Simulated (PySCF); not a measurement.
C₅H₆O₂, SMILES C#C[C@H]1O[C@@H](C)O1. Atoms are numbered in the order given.

```xyz
13

C     -0.7596    -2.7089     0.0000
C     -0.0676    -1.7190     0.0000
C      0.8078    -0.5314     0.0000
O      0.5248     0.4029     1.0282
C      0.2618     1.3564     0.0000
C     -1.1459     1.8926     0.0000
O      0.5248     0.4029    -1.0282
H     -1.3829    -3.5868     0.0000
H      1.8687    -0.8505     0.0000
H      1.0149     2.1695     0.0000
H     -1.3080     2.5130    -0.8947
H     -1.3080     2.5130     0.8947
H     -1.8610     1.0575     0.0000
```

The structure is a stationary point at ωB97X-D3(BJ)/def2-SVP. The structure was generated by enumeration; whether it is a known compound was not checked.

Two levels are set side by side: PBE/pcSseg-1 (PySCF) and KT2/pcSseg-1 (PySCF). GIAO shifts against H2O (¹⁷O), TMS (¹H), TMS (¹³C) at the same level; non-relativistic, no solvent, atoms listed together averaged. Differences are taken from unrounded values.

```csv
quantity,KT2,PBE,PBE minus KT2
δ(¹³C) of C1 (ppm),76.7,82.5,5.7
δ(¹³C) of C2 (ppm),80.4,86.3,5.9
δ(¹³C) of C3 (ppm),102.7,105.2,2.6
"δ(¹⁷O) of O4, O7 (ppm)",113.8,110.8,-2.9
δ(¹³C) of C5 (ppm),117.0,119.8,2.9
δ(¹³C) of C6 (ppm),29.3,29.3,0.1
δ(¹H) of H8 (ppm),3.10,2.82,-0.27
δ(¹H) of H9 (ppm),6.89,6.91,0.02
δ(¹H) of H10 (ppm),6.65,6.70,0.04
```

Rough cost on one machine, each run with all the roots and properties that it gave: KT2 against PBE within a factor of 2.
